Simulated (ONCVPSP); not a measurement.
**Hardness and transferability of assorted potentials**

Generated with ld1.x 7.5 (TM, RRKJ, ultrasoft, PAW), atompaw 4.2 or ONCVPSP 4.0.1. The cutoff is in Ry: for ld1.x and atompaw files where the sum of valence levels is converged to 10 mRy in a Bessel basis, for ONCV files where the hardest occupied wave has 1 mHa per electron of residual kinetic energy. The error is the largest all-electron minus pseudo excitation energy over each file’s own test configurations (ionisations up to +4, promotions, holes and added fractions of an electron), all of which were solved. The labels leave out finer settings (local radius, basis sizes, second energies), which also bear on the numbers. Spin-polarised tests are not counted. The rows are a selection from randomly drawn settings: files with unsolved tests, undetermined cutoffs or missed reference levels are left out.

A true bound ghost makes a file unfit for plane-wave use even where its test errors are small: the radial tests pick states by their node count and pass the ghost by.

```tsv
element	potential	cutoff (Ry)	largest error (meV)	bound ghosts
Ni	ONCV, LDA (Perdew-Wang 92), scalar-relativistic, rc 1.15/1.00/1.00 (spd), local smoothed, core correction no, reference 3s2 3p6 3d9 4s1, qcut 13.6/14/10.6, projectors 2/2/1	337	-23	none
Sb	ONCV, PBE, fully relativistic, rc 1.20/1.65/1.55 (spd), local smoothed, core correction no, reference 4s2 4p6 4d10 5s2 5p3, qcut 9.6/9/9.3, projectors 2/2/1	76	-1.5	none
Nd	ONCV, PBE, fully relativistic, rc 2.40/1.80/3.25 (spd), local smoothed, core correction yes, reference 5s2 5p6 5d1 6s2, qcut 3.8/4.1/5.1, projectors 2/2/1	72	-124	none
Ir	ONCV, PBEsol, scalar-relativistic, rc 2.25/1.40/1.40 (spd), local d, core correction yes, reference 5p6 5d7 6s1.5, qcut 2.6/10.5/9.4, projectors 2/2/0	73	-59	none
Pb	ONCV, PBE, scalar-relativistic, rc 1.55/1.35/1.95 (spd), local smoothed, core correction no, reference 5s2 5p6 5d10 6s2 6p2, qcut 8.4/9.1/9.6, projectors 2/2/3	65	-24	none
Ac	ONCV, PBE, scalar-relativistic, rc 2.75/2.65/4.00/4.05 (spdf), local smoothed, core correction yes, reference 6s2 6p6 6d1 7s0.5, qcut 5.2/6.5/4.3/2.9, projectors 2/2/3/2	23	-2.1	none
Pa	ONCV, PBEsol, scalar-relativistic, rc 2.55/2.85/3.65/1.85 (spdf), local smoothed, core correction no, reference 5f1 6s2 6p6 6d2 7s2, qcut 4.8/5.8/4.1/10.5, projectors 2/3/2/2	75	-66	s
Am	ONCV, LDA (Perdew-Zunger), scalar-relativistic, rc 2.05/2.25/2.80/1.85 (spdf), local smoothed, core correction yes, reference 5f6 6s2 6p6 6d1 7s2, qcut 5.1/7.1/4.1/9.5, projectors 2/3/2/2	72	-37	none
```

(1) Fill in the row for Rh: ONCV, PW91, scalar-relativistic, rc 1.35/1.05/2.25 (spd), local smoothed, core correction no, reference 4s2 4p6 4d8.5 5s0.5, qcut 10.2/9.2/6.4, projectors 2/2/2.

(2) Fill in the row for Ta: ONCV, PBEsol, scalar-relativistic, rc 1.95/1.70/1.90/1.10 (spdf), local smoothed, core correction yes, reference 4f14 5s2 5p6 5d3 6s2, qcut 5.8/8/4.6/15.6, projectors 2/2/3/2.

Results:

(1) cutoff 81 Ry, largest error -128 meV, bound ghosts: none.

(2) cutoff 214 Ry, largest error -15 meV, bound ghosts: s.

Cost: 10 timed runs behind this took 2.6 to 6.5 s of wall time each (median 5.4 s), on one thread (processor not recorded).
